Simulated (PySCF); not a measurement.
Calculated molecular-ion clusters (M+•, centroid m/z and relative intensity) of several compounds:

1. 143.0581 (100.0), 144.0589 (16.1), 145.0556 (7.7), 146.0566 (0.8)
2. 267.8020 (2.5), 268.8027 (1.8), 269.7999 (11.3), 270.8006 (6.2), 271.7985 (36.6), 272.7991 (15.2), 273.7969 (70.2), 274.7978 (25.9), 275.7956 (100.0), 276.7964 (27.9), 277.7944 (94.0), 278.7955 (21.5), 279.7934 (62.5), 280.7950 (7.4), 281.7929 (23.9), 282.7945 (1.2), 283.7925 (4.7), 285.7918 (0.4)
3. 104.9966 (24.8), 105.9930 (100.0), 106.9965 (1.2)
4. 87.0890 (24.6), 88.0855 (100.0), 89.0889 (4.4)
5. 147.9130 (100.0), 148.9164 (1.1), 149.9110 (97.3), 150.9143 (1.1)

Lines and terms under 0.3 % are left out. Candidates, as SMILES:
A. `C=CCN1[SiH2]CC[SiH2]1`
B. `FC(F)(F)Br`
C. `CCB(F)CC`
D. `C[BH2-][AsH3+]`
E. `C[S][GeH2][Se][GeH3]`

Task: Match clusters and compounds, and give each formula.

Result: 
1 = A, C5H13NSi2, monoisotopic mass of the neutral 143.0587 u; relative to that species, one 29Si gives 10.2 % at +1, one 13C gives 5.4 % at +1, one 15N gives 0.4 % at +1 and one 30Si gives 6.7 % at +2.
2 = E, CH8Ge2SSe, monoisotopic mass of the neutral 279.7935 u; relative to that species, one 74Se gives 1.8 % at -6, one 70Ge gives 114.9 % at -4, one 76Se gives 18.9 % at -4, one 77Se gives 15.4 % at -3, one 72Ge gives 151.8 % at -2, one 78Se gives 47.9 % at -2, one 73Ge gives 42.6 % at -1, one 13C gives 1.1 % at +1, one 33S gives 0.8 % at +1, one 76Ge gives 42.0 % at +2, one 82Se gives 17.6 % at +2 and one 34S gives 4.5 % at +2.
3 = D, CH8AsB, monoisotopic mass of the neutral 105.9935 u; relative to that species, one 10B gives 24.8 % at -1 and one 13C gives 1.1 % at +1.
4 = C, C4H10BF, monoisotopic mass of the neutral 88.0860 u; relative to that species, one 10B gives 24.8 % at -1 and one 13C gives 4.3 % at +1.
5 = B, CBrF3, monoisotopic mass of the neutral 147.9135 u; relative to that species, one 13C gives 1.1 % at +1 and one 81Br gives 97.3 % at +2.

Task: Weight all lines of cluster 5 by their intensities. What mean results?

Result: 148.909 u over all lines, faint ones too (the ion lacks one electron, 0.0005 u); standard atomic weights give 148.909 g/mol for CBrF3.

Task: Give the exact less the nominal mass of each, in mDa.

Result: C5H13NSi2 +58.7, CBrF3 -86.5, C4H10BF +86.0, CH8AsB -6.5, CH8Ge2SSe -206.5 (neutral, monoisotopic).

Abundances used (%; other tables differ somewhat): 12C 98.93, 13C 1.07; 14N 99.632, 15N 0.368; 28Si 92.2297, 29Si 4.6832, 30Si 3.0872; 1H 99.9885, 2H 0.0115; 32S 94.93, 33S 0.76, 34S 4.29, 36S 0.02; 70Ge 20.84, 72Ge 27.54, 73Ge 7.73, 74Ge 36.28, 76Ge 7.61; 74Se 0.89, 76Se 9.37, 77Se 7.63, 78Se 23.77, 80Se 49.61, 82Se 8.73; 10B 19.9, 11B 80.1; 79Br 50.69, 81Br 49.31.

A cluster can't tell isomers apart.

Run times: 5 timed runs behind this (inputs of 5 to 21 atoms) took 12 s to 7.5 min of wall time each (median 3.5 min), on one thread of Arm Neoverse N1 (where recorded). Some hosts were shared with other jobs.
